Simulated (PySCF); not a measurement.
Cl$_{2}$Ge, singlet, geometry from GFN2-xTB.

Input for PySCF:
```python
from pyscf import gto, scf

mol = gto.M(
    atom='''
Ge   -0.000593   -0.009850    0.718454
Cl    1.030045    1.300729   -0.657637
Cl   -1.028929   -1.282188   -0.694747
''',
    basis='aug-cc-pvdz',
    charge=0,
    spin=0,
    verbose=5,
)

mf = scf.RHF(mol)
mf.kernel()
mf.analyze()
```

Estimate the dipole moment that HF/aug-cc-pVDZ (PySCF) returns for this input.

2.04 D

What is the computed nuclear repulsion energy (HF/aug-cc-pVDZ)?

312.6203 Eh

What is the computed total energy (HF/aug-cc-pVDZ)?

-2994.4387 Eh

Estimate the number of basis functions that HF/aug-cc-pVDZ returns for this input.

90

Predict the HOMO-LUMO gap from HF/aug-cc-pVDZ.

10.36 eV
